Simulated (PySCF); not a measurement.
Numbering as in the mapped SMILES `[O:1]=[CH:2][GeH2:3][NH:4][SiH3:5]`. Hydrogens are named by the atom that carries them.

Geometry: PBE0-D3(BJ)/def2-SVP; GIAO absolute shieldings from PySCF, gas phase, non-relativistic, averaged over equivalent atoms.

At PBE0/pcSseg-1 (151 basis functions, 40 s wall time on 1 thread of an Arm Neoverse N1, shared host):
```
 atoms  σ (ppm)
    O1   -554.8
    C2    -55.6
   Ge3   1463.3
    N4    288.2
   Si5    404.0
 H(C2)    19.22
H(Ge3)    26.19
H(Si5)    26.55
 H(N4)    31.21
```

Task: Predict the values at PBE/pcSseg-2 on the same geometry.

Result: 
```json
{"atoms": "O1", "σ at PBE/pcSseg-2": "-518.2", "change": "+36.6"}
{"atoms": "C2", "σ at PBE/pcSseg-2": "-71.5", "change": "-15.9"}
{"atoms": "Ge3", "σ at PBE/pcSseg-2": "1411.2", "change": "-52.1"}
{"atoms": "N4", "σ at PBE/pcSseg-2": "274.3", "change": "-13.9"}
{"atoms": "Si5", "σ at PBE/pcSseg-2": "379.6", "change": "-24.4"}
{"atoms": "H(C2)", "σ at PBE/pcSseg-2": "18.45", "change": "-0.77"}
{"atoms": "H(Ge3)", "σ at PBE/pcSseg-2": "25.88", "change": "-0.31"}
{"atoms": "H(Si5)", "σ at PBE/pcSseg-2": "26.16", "change": "-0.39"}
{"atoms": "H(N4)", "σ at PBE/pcSseg-2": "30.85", "change": "-0.36"}
```

The largest change is at Ge3 (germanium bonded to C, N, 2 H). Cost: 312 basis functions, 110 s wall time on 1 thread of an Arm Neoverse N1, shared host.

Relativistic effects, spin–orbit coupling among them, are left out; they matter for Ge and for the light atoms bonded to it.
